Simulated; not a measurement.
`B/C=C(/B)CF` + `OCF` → `BOCF` + `B/C=C/CF`  (ligand exchange at a B–C bond)

Computed with an electronic-structure code on PBE0-D4/def2-TZVP structures; ΔE is electronic, products minus reactants. CCSD(T)/CBS is the MP2 limit (def2-TZVPP, def2-QZVPP) plus CCSD(T) − MP2 in def2-TZVPP, frozen cores. Double bonds are as drawn, so ΔE can hold a change between cis and trans. DFT in def2-TZVPP. B3LYP here is the variant with VWN-RPA as its local correlation; programs differ in this. One conformer a species, not always the lowest. Close contacts that the SMILES don't draw, and that count in the energies: F···B 1.81 Å in `B/C=C(/B)CF`.

| level | ΔE (kJ/mol) | difference from CCSD(T)/CBS |
| --- | --- | --- |
| PBE-D4 | -93.1 | 13.0 |
| r2SCAN-D4 | -97.3 | 8.8 |
| PBE0-D4 | -98.3 | 7.8 |
| B3LYP-D4 | -109.0 | -2.9 |
| ωB97X-V | -104.6 | 1.5 |
| ωB97M-V | -102.9 | 3.2 |
| PBE | -97.1 | 9.0 |
| r2SCAN | -98.3 | 7.8 |
| PBE0 | -101.7 | 4.4 |
| B3LYP | -115.3 | -9.2 |
| HF/def2-TZVPP | -137.9 | -31.8 |
| CCSD/def2-TZVPP | -111.8 | -5.7 |
| CCSD(T)/def2-TZVPP | -107.0 | -0.9 |
| HF/def2-QZVPP | -138.8 | -32.7 |
| MP2/def2-QZVPP | -105.4 | 0.7 |
| MP2/CBS(def2) | -104.7 | 1.4 |
| CCSD(T)/CBS | -106.1 | 0 |

Largest T1 diagnostic among the species: 0.013.

The D4 term adds +6.4 kJ/mol with B3LYP and +3.4 kJ/mol with PBE0; it sums over pairs of atoms, weighted by their polarisabilities, and B3LYP, whose exchange is more repulsive, gets the larger term. In def2-TZVPP, CCSD(T) changes the Hartree–Fock value by +30.9 kJ/mol (the triples alone add +4.9 kJ/mol) and MP2 changes it by +32.4 kJ/mol.

CCSD(T)/CBS has its own doubt, a few kJ/mol and more with outer-core shells, so smaller differences from it don't rank the levels.

Wall times of runs on species here (6 to 13 atoms): PBE-D4/def2-TZVPP single point (4 runs), 0.85 to 3.1 s each; r2SCAN-D4/def2-TZVPP single point (4 runs), 1.6 to 6 s each; MP2/def2-QZVPP single point (4 runs), 4.3 to 37 s each; CCSD(T)/def2-TZVPP single point (4 runs), 7.5 s to 5.2 min each. They ran on 2 to 4 threads of Arm Neoverse V1 (where recorded). Some hosts were shared, and the program was a development build.
